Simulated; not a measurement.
Ideal-gas functions of CH₅InSn, SMILES `[CH2]1[InH][SnH2]1` at 400 K and 1 bar, from a frequency run at PBE0-D4/def2-TZVP.

Molar mass 250.58 g/mol, point group Cs (symmetry number 1), electronic degeneracy 1, moments of inertia 50.002, 460.923, 499.968 u Å². Harmonic wavenumbers (cm⁻¹, unscaled): 132, 143, 222, 266, 365, 441, 502, 568, 584, 699, 782, 821, 1340, 1836, 1873, 1889, 3085, 3168.

Use S(trans) = R[1.5 ln M + 2.5 ln T − 1.1517]; rotational temperatures θ = 24.2544 K / I; S(rot) = R[ln(√π/σ · √(T³/θAθBθC)) + 1.5]; for each mode x = 1.438777 ν̃/T, S = R[x/(eˣ − 1) − ln(1 − e⁻ˣ)] and H = RT x/(eˣ − 1); 1 cm⁻¹ = 0.0119627 kJ/mol; R = 8.31446 J/(mol·K).

Q: By hand: the entropy, in J/(mol·K).

A: Translation 183.9. Rotation: θ = 0.4851, 0.0526, 0.0485 K, giving 119.8. Vibration, mode by mode: 14.59, 13.93, 10.40, 8.99, 6.62, 5.30, 4.45, 3.68, 3.52, 2.54, 2.01, 1.80, 0.39, 0.09, 0.08, 0.07, 0.00, 0.00, in all 78.5. Electronic 0.0. Sum 382.2 J/(mol·K).

Q: By hand: H − E and G − E in kJ/mol, counted from the electronic energy.

A: Zero-point energy ½ × 18716 × 0.0119627 = 111.9; thermal vibration 17.5; translation, rotation and pV give 4 RT = 13.3. H − E = 142.7 kJ/mol, and G − E = 142.7 − 400 × 382.2/1000 = -10.2 kJ/mol.

Vibration gives 21 % of the entropy, 28.5 J/(mol·K) of it from the modes under 150 cm⁻¹: soft modes count most, and the harmonic formula is weakest for them.

Wall times of runs on this molecule (8 atoms): PBE0-D4/def2-TZVP relaxation, 2.1 min; PBE0-D4/def2-TZVP vibrational analysis, 3.4 min. They ran on 2 threads of Arm Neoverse V1. The hosts were shared, so the times are rough. The program was a development build.
